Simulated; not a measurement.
`C[O][AlH][O]C`. Charge 0, multiplicity 1.

```xyz
12

C    -2.0219    0.2379    0.4310
O    -1.0499    1.2355    0.4049
Al    0.5897    1.4461    0.1114
O     1.6331    0.1948   -0.2941
C     1.6367   -1.1824   -0.5038
H    -2.4408    0.1421    1.4386
H    -1.6311   -0.7433    0.1344
H    -2.8420    0.4921   -0.2489
H     1.1791    2.8912    0.2226
H     2.3645   -1.6631    0.1586
H     1.9243   -1.4084   -1.5363
H     0.6582   -1.6424   -0.3185
```

(1) What are the harmonic wavenumbers in cm⁻¹ at PBE0-D4/def2-TZVP (finite differences of forces, unscaled)? (Estimate.)

Results:

(1) Computed: 26i, 49, 92, 94, 110, 177, 327, 484, 639, 642, 786, 1182, 1185, 1191, 1192, 1243, 1248, 1484, 1489, 1490, 1495, 1498, 1505, 2006, 3003, 3007, 3064, 3068, 3077, 3078.

Wall times of runs on this molecule (12 atoms): PBE0-D4/def2-TZVP relaxation, 37 s; PBE0-D4/def2-TZVP vibrational analysis, 2.3 min. They ran on 4 threads of Arm Neoverse V2. The hosts were shared, so the times are rough. The program was a development build.
